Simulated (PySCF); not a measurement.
Isomers of C5H14NPSi2, mass 175.040 u with the commonest isotopes. Method used: PBE0/pcSseg-1 in PySCF (dipole) on a GFN2-xTB geometry, gas phase. One conformer each, none proved a minimum here; rigid rotors.

Question: Order these by out-of-plane moment Σ m c² = (Ia + Ib − Ic)/2, smallest first.
A. `[CH2:1]=[C:2]([CH3:3])[Si@@H:4]([PH2:5])/[CH:6]=[CH:7]\[SiH2:8][NH2:9]` with C1–C2–Si4–P5 17°, C2–Si4–P5–H -111° and 157°, C2–Si4–C6–C7 -53°, C6–C7–Si8–N9 -19°, C7–Si8–N9–H -63° and 74°
B. `[NH2:1][Si@:2]1([PH2:3])[CH2:4][CH2:5][C:6]2([CH2:7][CH2:8]2)[SiH2:9]1` with H–N1–Si2–P3 27° and 169°, N1–Si2–P3–H 77° and 169°, N1–Si2–C4–C5 -146°, Si2–C4–C5–C6 51°, C4–C5–C6–C7 94°, C5–C6–C7–C8 108°
C. `[CH2:1]=[CH:2]/[CH:3]=[CH:4]\[CH2:5][N:6]([SiH3:7])[SiH2:8][PH2:9]` with C1–C2–C3–C4 -178°, C3–C4–C5–N6 -107°, C4–C5–N6–Si7 -76°, C5–N6–Si8–P9 41°, N6–Si8–P9–H 162° and 70°
D. `[CH2:1]=[CH:2][C@@H:3]1[CH2:4][C@H:5]1[Si@@H:6]([PH2:7])[NH:8][SiH3:9]` with C1–C2–C3–C4 -149°, C4–C5–Si6–P7 161°, C5–Si6–P7–H -56° and 37°, C5–Si6–N8–Si9 54°
E. `[CH2:1]=[CH:2][C@@H:3]1[CH2:4][C@@H:5]1[Si@@H:6]([PH2:7])[NH:8][SiH3:9]` with C1–C2–C3–C4 -147°, C4–C5–Si6–P7 94°, C5–Si6–P7–H -62° and 31°, C5–Si6–N8–Si9 50°
F. `[CH2:1]=[CH:2][C@@H:3]1[CH2:4][C@@H:5]1[Si@H:6]([PH2:7])[NH:8][SiH3:9]` with C1–C2–C3–C4 -151°, C4–C5–Si6–P7 -6°, C5–Si6–P7–H 72° and 164°, C5–Si6–N8–Si9 138°

Answer: D (28.55 u·Å²), E (43.04 u·Å²), C (59.54 u·Å²), B (123.21 u·Å²), F (133.12 u·Å²), A (196.60 u·Å²).

Question: Order these by rotational constant A, smallest first.
A. `[CH2:1]=[CH:2][C@@H:3]1[CH2:4][C@H:5]1[Si@@H:6]([PH2:7])[NH:8][SiH3:9]` with C1–C2–C3–C4 -149°, C4–C5–Si6–P7 161°, C5–Si6–P7–H -56° and 37°, C5–Si6–N8–Si9 54°
B. `[NH2:1][Si@:2]1([PH2:3])[CH2:4][CH2:5][C:6]2([CH2:7][CH2:8]2)[SiH2:9]1` with H–N1–Si2–P3 27° and 169°, N1–Si2–P3–H 77° and 169°, N1–Si2–C4–C5 -146°, Si2–C4–C5–C6 51°, C4–C5–C6–C7 94°, C5–C6–C7–C8 108°
C. `[CH2:1]=[CH:2][C@@H:3]1[CH2:4][C@@H:5]1[Si@H:6]([PH2:7])[NH:8][SiH3:9]` with C1–C2–C3–C4 -151°, C4–C5–Si6–P7 -6°, C5–Si6–P7–H 72° and 164°, C5–Si6–N8–Si9 138°
D. `[CH2:1]=[C:2]([CH3:3])[Si@@H:4]([PH2:5])/[CH:6]=[CH:7]\[SiH2:8][NH2:9]` with C1–C2–Si4–P5 17°, C2–Si4–P5–H -111° and 157°, C2–Si4–C6–C7 -53°, C6–C7–Si8–N9 -19°, C7–Si8–N9–H -63° and 74°
E. `[CH2:1]=[CH:2][C@@H:3]1[CH2:4][C@@H:5]1[Si@@H:6]([PH2:7])[NH:8][SiH3:9]` with C1–C2–C3–C4 -147°, C4–C5–Si6–P7 94°, C5–Si6–P7–H -62° and 31°, C5–Si6–N8–Si9 50°

Answer: D (1013 MHz), C (1104 MHz), A (1154 MHz), E (1178 MHz), B (1802 MHz).

Question: Order these by rotational constant B, smallest first.
A. `[CH2:1]=[C:2]([CH3:3])[Si@@H:4]([PH2:5])/[CH:6]=[CH:7]\[SiH2:8][NH2:9]` with C1–C2–Si4–P5 17°, C2–Si4–P5–H -111° and 157°, C2–Si4–C6–C7 -53°, C6–C7–Si8–N9 -19°, C7–Si8–N9–H -63° and 74°
B. `[CH2:1]=[CH:2][C@@H:3]1[CH2:4][C@@H:5]1[Si@H:6]([PH2:7])[NH:8][SiH3:9]` with C1–C2–C3–C4 -151°, C4–C5–Si6–P7 -6°, C5–Si6–P7–H 72° and 164°, C5–Si6–N8–Si9 138°
C. `[CH2:1]=[CH:2][C@@H:3]1[CH2:4][C@H:5]1[Si@@H:6]([PH2:7])[NH:8][SiH3:9]` with C1–C2–C3–C4 -149°, C4–C5–Si6–P7 161°, C5–Si6–P7–H -56° and 37°, C5–Si6–N8–Si9 54°
D. `[NH2:1][Si@:2]1([PH2:3])[CH2:4][CH2:5][C:6]2([CH2:7][CH2:8]2)[SiH2:9]1` with H–N1–Si2–P3 27° and 169°, N1–Si2–P3–H 77° and 169°, N1–Si2–C4–C5 -146°, Si2–C4–C5–C6 51°, C4–C5–C6–C7 94°, C5–C6–C7–C8 108°
E. `[CH2:1]=[CH:2]/[CH:3]=[CH:4]\[CH2:5][N:6]([SiH3:7])[SiH2:8][PH2:9]` with C1–C2–C3–C4 -178°, C3–C4–C5–N6 -107°, C4–C5–N6–Si7 -76°, C5–N6–Si8–P9 41°, N6–Si8–P9–H 162° and 70°

Answer: C (575.9 MHz), D (593.5 MHz), E (708.1 MHz), B (775.2 MHz), A (812.0 MHz).

```
                             SMILES  point group  Ia (u·Å²)  Ib (u·Å²)  Ic (u·Å²)      κ  μa (D)  μb (D)  μc (D)
       C=C(C)[Si@@H](P)/C=C\[SiH2]N           C1     498.80     622.39     728.00  -0.26    0.63    0.45    1.30
 C=C[C@@H]1C[C@H]1[Si@@H](P)N[SiH3]           C1     437.82     877.55    1258.26  -0.54    0.14    0.82    0.59
         N[Si@]1(P)CCC2(CC2)[SiH2]1           C1     280.47     851.51     885.57  -0.96    0.51    0.28    1.07
 C=C[C@@H]1C[C@@H]1[Si@H](P)N[SiH3]           C1     457.84     651.93     843.54  -0.30    0.67    0.00    1.43
          C=C/C=C\CN([SiH3])[SiH2]P           C1     461.52     713.66    1056.10  -0.26    0.56    0.04    0.10
C=C[C@@H]1C[C@@H]1[Si@@H](P)N[SiH3]           C1     428.97     719.78    1062.68  -0.36    0.70    0.69    0.79
```

Cost: 6 timed runs behind this (PBE0/pcSseg-1 NMR shielding; inputs of 23 atoms) took 50 to 62 s of wall time each (median 59 s), on one thread of Arm Neoverse V1 or Intel Xeon 6975P-C. The hosts were shared with other jobs, which can slow a run.
